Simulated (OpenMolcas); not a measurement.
Tm3+: CASPT2 settings compared

```
Program             : OpenMolcas
Basis               : ANO-RCC-VQZP [9s8p6d4f3g2h]
Scalar Hamiltonian  : DKH3, point nucleus
Active space        : 12 electrons in 7 orbitals (4f)
State averaging     : 2S+1 = 3 even, 21 roots (18 in the spin-orbit step); 2S+1 = 1 even, 9 roots kept (CI in the orbitals of an earlier block)
Spin-orbit coupling : RASSI with atomic mean-field integrals over the reference wave functions, term energies averaged over their components
```

Methods on the same reference wave functions:
A. CASSCF
B. SS-CASPT2, IPEA 0.35 Eh, no level shift (closed shells correlated: 4d 5s 5p)
C. SS-CASPT2, IPEA 0.15 Eh, real shift 0.1 Eh (closed shells correlated: 5s 5p)
D. XMS-CASPT2, IPEA 0.5 Eh, real shift 0.3 Eh (closed shells correlated: 5s 5p)

Energies in cm-1 above 4f12 3H6, the measured ground level; measured values from the list in Tchang-Brillet, Wyart, Meftah and Ait Mammar, Atoms 6, 52 (2018).

```csv
Level,A,B,C,D,Measured
4f12 3H6,0.0,0.0,0.0,0.0,0.0
4f12 3F4 [53 %],6541,5260,5390,5990,
4f12 3H5,8064,8060,8060,8060,8217
4f12 3H4 [59 %],13063,12430,12480,12730,12547
4f12 3F3,16076,13950,14100,14890,14410
4f12 3F2,20109,17980,18130,18920,15090
4f12 1G4 [58 %],21715,21450,21530,21830,21174
```

Deviations, from unrounded energies. A percentage is the sum of absolute deviations over the sum of measured energies, with the sign that they share, or ± where signs differ.

```json
{"Against measurement": "mean absolute deviation (cm-1)", "Levels": "5", "A": "1600", "B": "780", "C": "780", "D": "1100"}
{"Against measurement": "fine structure of the ground term (%)", "Levels": "2", "A": "±3.2", "B": "-1.3", "C": "-1.1", "D": "±1.6"}
{"Against measurement": "other terms of the ground configuration (%)", "Levels": "3", "A": "+14.3", "B": "±7.2", "C": "±7.3", "D": "+9.8"}
```

B, C lie about equally close to measurement and A furthest from it. The largest miss of B in the table is 4f12 3F2, by +2900 cm-1. The ranking rests on the paired levels alone, and a cruder setting can come out closer through cancelling errors.

Among B to D the level of the table that moves most is 4f12 3F3, by 940 cm-1 (lowest in B, highest in D).

The mean deviations of B to D differ by less than CASPT2's widest spread within a term (1100 cm-1), so their order carries little weight.

From A to B the spin-free energies of the other terms of 4f12 shown, above 3H, scale by factors of 0.73 to 0.99.

The lowest spin-free term lies below A's lowest term by 1.703 hartree in B, 1.111 hartree in C, 1.108 hartree in D.

Notes on one computed level and its measured partner. Energies are in cm-1, with the miss, computed minus measured, in parentheses; the term weight is the lowest over the columns.

```csv
Level,Measured,A,B,C,D,Term weight %,Paired by,Pair
4f12 3F2,15090,20109 (+5019),17980 (+2890),18130 (+3040),18920 (+3830),100,name (listed term from a fit),firm
```

"Name" means that the configuration has one term of that name, and list and calculation one level of it with that J. This measured value was read from a digital text, not a scan. The spin-orbit step lacks a higher 1D term of 4f12, which would mix with 4f12 3F2 and lower it. The pairing is firm, so the calculation misses by this amount.

Term energies are means over components that CASPT2 splits; among the terms shown or strongly mixed into the levels shown the widest spread is 1100 cm-1 (4f12 3F, D). Some high roots are left out of the spin-orbit mixing, which shifts the levels that they would mix with. Terms from blocks run as CI alone lack orbitals of their own. Some firmly paired levels miss their measured energy by over 15 % even with CASPT2 (concerns B, C, D). Measured partners are found by configuration, term and J, whatever the size of the miss. A level has none where the measured list used here lacks it or the names do not pair, as when under 55 % of the level is one term. A level without a partner can miss by more than the paired ones, and the real levels can be mixed otherwise than the computed ones. Only configurations of the active space appear.

The term weight is that of the spin-free term in the level, not the purity of its configuration. A share in square brackets marks a mixed level and gives the weight of the term that names it, the lowest over the columns.

Timing: 4 timed runs behind this needed 22 to 69 s of wall time each, on one thread of Intel Xeon Platinum 8488C (Sapphire Rapids). Launch command: `OMP_NUM_THREADS=1 MOLCAS_MEM=2252 MOLCAS_PROJECT=a pymolcas a.inp > a.log`. The hosts were shared, so the times are rough.
